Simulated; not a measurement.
The numbers below are computed, except where a source is named.
Species: V I. Configuration: [Ne] 3s2 3p4 3d5 4s2 (not the ground configuration). Code: a radial shooting solver on a logarithmic mesh with Libxc functionals. Model: Dirac Kohn-Sham, PBE, spin-unpolarised, spherical densities, point nucleus; open shells fill j = l - 1/2 first.

Unscreened Slater integrals over Kohn-Sham orbitals (cm^-1). Large and small components are both included.

integral          value
F0(4s1/2,4s1/2)   60680
F0(4s1/2,3d5/2)   76491
G2(4s1/2,3d5/2)   10703
F0(4s1/2,3d3/2)   76527
G2(4s1/2,3d3/2)   10628
F0(4s1/2,3p3/2)   78848
G1(4s1/2,3p3/2)  4455.6
F0(3d5/2,3d5/2)  152520
F2(3d5/2,3d5/2)   69147
F4(3d5/2,3d5/2)   42766
F0(3d5/2,3d3/2)  152790
F2(3d5/2,3d3/2)   69274
G2(3d5/2,3d3/2)   69240
G4(3d5/2,3d3/2)   42826
F0(3d5/2,3p3/2)  171390
F2(3d5/2,3p3/2)   79748
G1(3d5/2,3p3/2)   99120
G3(3d5/2,3p3/2)   59605
F0(3d3/2,3d3/2)  153070
F2(3d3/2,3d3/2)   69402
F0(3d3/2,3p3/2)  171740
F2(3d3/2,3p3/2)   79940
G1(3d3/2,3p3/2)   99343
G3(3d3/2,3p3/2)   59745
F0(3p3/2,3p3/2)  196750
F2(3p3/2,3p3/2)   98626

The calculation behind this took 0.09 s (wall time) on one thread (processor not recorded).
